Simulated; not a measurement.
Frontier orbitals of `CO[CH](C)[AlH2]`.

Cartesian coordinates in Å:
```
C -1.1657 -1.3907 -0.8848
O -0.1665 -0.4419 -1.0867
C 0.4618 -0.0549 0.1307
C 1.6495 0.8232 -0.2327
Al -0.7565 0.9707 1.3343
H -0.7656 -2.3204 -0.4537
H -1.6222 -1.6141 -1.8497
H -1.9558 -1.0153 -0.2093
H 0.8497 -0.9579 0.6335
H 2.2121 1.1055 0.6618
H 2.3301 0.2937 -0.9066
H 1.3355 1.7386 -0.7435
H -0.3140 1.2443 2.8394
H -2.0924 1.6192 0.7673
```

Charge 0, multiplicity 1. The geometry is a stationary point of PBE0-D4/def2-TZVP. It is one conformer, not always the lowest. Basis def2-TZVPP.

Orbital energies of one run (eV). Highest occupied ones, from the top: -6.14, -7.98, -8.24, -9.03, -9.77, -10.36, -10.52, -11.47, -12.49, -12.91, -13.35, -16.26, -18.56, -20.90. Empty: -1.82, 0.39, 0.99, 1.37, 1.72, 1.81.

Problem. Which functional gave them?
A. ωB97X-V
B. ωB97M-V
C. BHLYP
D. HSE06 (plane-wave form)

Solution. D. HOMO energies: HSE06 -6.14, ωB97X-V -8.89, ωB97M-V -8.81, BHLYP -7.83 eV.

Wall times of runs on this molecule (14 atoms): PBE0-D4/def2-TZVPP single point, 2 s; PBE0-D4/def2-TZVP vibrational analysis, 2 min. They ran on 4 threads of Intel Xeon Platinum 8581C. The hosts were shared, so the times are rough. The program was a development build.
